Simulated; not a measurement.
Ti(1,3-C5H3Me2)Cl3 (C7H9Cl3Ti). Charge 0, multiplicity 1. Geometry r2SCAN-D4/def2-SVP.

```xyz
20

Ti   -0.786    1.189   -0.405
C     1.846   -0.215   -1.940
C     1.102   -0.192   -0.645
C     0.002   -1.022   -0.287
C    -0.458   -0.662    1.011
C    -1.616   -1.260    1.740
C     0.383    0.397    1.468
C     1.335    0.683    0.459
H     2.291    0.767   -2.157
H     2.660   -0.960   -1.903
H     1.182   -0.485   -2.774
H    -0.455   -1.773   -0.931
H    -1.291   -2.143    2.318
H    -2.059   -0.537    2.440
H    -2.399   -1.588    1.040
H     0.264    0.935    2.409
H     2.078    1.480    0.484
Cl    0.224    2.880   -1.438
Cl   -2.153    2.155    1.060
Cl   -2.151    0.351   -1.949
```

The 6-31G sets use Cartesian d functions. B3LYP takes the VWN-RPA correlation.

**Question.** Estimate the orbital energies around the gap (eV) with HF/STO-3G, HF/6-31G, PBE-D4/def2-TZVP, r2SCAN-D4/def2-TZVP, B3LYP-D4/def2-TZVP.

**Answer.** 
```
orbital  HF/STO-3G  HF/6-31G  PBE-D4/def2-TZVP  r2SCAN-D4/def2-TZVP  B3LYP-D4/def2-TZVP
 HOMO−5     -11.12    -12.93             -8.11                -8.45               -9.21
 HOMO−4     -10.98    -12.69             -7.91                -8.24               -8.96
 HOMO−3     -10.76    -12.44             -7.67                -8.00               -8.73
 HOMO−2     -10.06    -11.73             -7.26                -7.60               -8.27
 HOMO−1      -8.81    -10.34             -6.52                -6.77               -7.41
   HOMO      -8.51    -10.08             -6.37                -6.59               -7.24
   LUMO       5.04      0.90             -3.61                -3.58               -2.95
 LUMO+1       5.04      0.92             -3.60                -3.58               -2.95
 LUMO+2       5.81      1.38             -3.42                -3.36               -2.71
 LUMO+3       7.65      1.63             -2.13                -2.12               -1.60
 LUMO+4       7.66      1.73             -2.10                -2.09               -1.58
 LUMO+5       8.95      3.01             -0.37                -0.12                0.35
```

Cost: 5 timed runs behind this (inputs of 20 atoms) took 0.45 to 11 s of wall time each (median 4.3 s), on 6 threads of Intel Xeon 6975P-C. Among them: PBE-D4/def2-TZVP single point, 4.3 s; r2SCAN-D4/def2-TZVP single point, 7 s; B3LYP-D4/def2-TZVP single point, 11 s. Launch command: `dft run in.yaml --threads 6 --pin off --events-out ev --progress --plain --max-ram 7833MiB`. This isn't a like-for-like benchmark. The hosts were shared with other jobs. The program was a development build.
